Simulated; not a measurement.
CH$_{3}$O$_{2}$, charge +1, singlet, geometry from GFN2-xTB.

Here is a job for the program.
Input:
```yaml
crystal:
  periodic: [false, false, false]
  atoms:
    - {symbol: O, position_ang: [-1.05434669, -0.40745506, -0.12561844]}
    - {symbol: C, position_ang: [-0.10444344, 0.40406092, -0.04683357]}
    - {symbol: O, position_ang: [1.11194808, 0.18461227, 0.15144752]}
    - {symbol: H, position_ang: [-0.91558100, -1.37692343, -0.02991756]}
    - {symbol: H, position_ang: [-0.37817902, 1.46306326, -0.16957957]}
    - {symbol: H, position_ang: [1.45960960, -0.72776304, 0.27386588]}
basis:
  gaussian:
    orbitals: def2-SVP
total_charge: 1
magnetization: {spin_polarized: false}
correlation: {method: ccsd_t, electrons: outside_noble_gas}
accuracy: high
```

Q: What does this run give for the coupled-cluster correlation energy (without the perturbative part), total energy, T1 diagnostic?

A: 
```json
{
 "coupled-cluster correlation energy (without the perturbative part)": "-0.5065 Eh",
 "total_energy": "-189.4363 Eh",
 "T1 diagnostic": "0.017"
}
```
